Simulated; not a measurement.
```yaml
crystal:
  periodic: [false, false, false]
  atoms:
    - {symbol: Si, position_ang: [0.001561, 0.000962, 0.495998]}
    - {symbol: H, position_ang: [0.006465, 0.003904, 2.008115]}
    - {symbol: C, position_ang: [1.793948, 0.005356, -0.117012]}
    - {symbol: H, position_ang: [2.341071, 0.898991, 0.247791]}
    - {symbol: H, position_ang: [1.830191, 0.013690, -1.226520]}
    - {symbol: H, position_ang: [2.340797, -0.893921, 0.234189]}
    - {symbol: C, position_ang: [-0.902383, 1.550955, -0.111227]}
    - {symbol: H, position_ang: [-1.950943, 1.572046, 0.250763]}
    - {symbol: H, position_ang: [-0.924772, 1.584071, -1.220602]}
    - {symbol: H, position_ang: [-0.401448, 2.474078, 0.246354]}
    - {symbol: C, position_ang: [-0.892666, -1.556940, -0.105355]}
    - {symbol: H, position_ang: [-1.942883, -1.580446, 0.251693]}
    - {symbol: H, position_ang: [-0.389240, -2.475482, 0.260441]}
    - {symbol: H, position_ang: [-0.909689, -1.597252, -1.214619]}
basis:
  gaussian: {orbitals: 6-31G, fitting: {mean_field: def2-universal-jkfit}}
total_charge: 1
magnetization: {spin_polarized: true, initial_magnetization: 1}
hamiltonian: {xc: {name: HF}}
correlation: {method: mp2, frozen_orbitals: {Si: 0}}
scf: {omitted_lower_state_checks: [starts]}
```

```sh
$ dft run in.yaml --threads 4 --pin off --events-out ev --progress --plain --max-ram 3916MiB
```

(1) Predict how the program answers.

Answers

(1) The program refused the input. Frozen orbitals are typed for one element alone, and the program wants a count for each (the count typed has to fit that element's core, too).
```
Functional definition: HF
  name "HF"
  cite "Fock, Z. Phys. 61, 126 (1930) doi:10.1007/BF01340294"
  parent pbe
  exchange = exact_x
  correlation = 0
these checks for a lower state are left out or cut short: starts
Error: "frozen_orbitals" has no count for H
```

Cost: the run behind this (14 atoms in its input) lasted 0.05 s of wall time on 4 threads of Arm Neoverse V2. The host was shared with other jobs. The program was a development build.
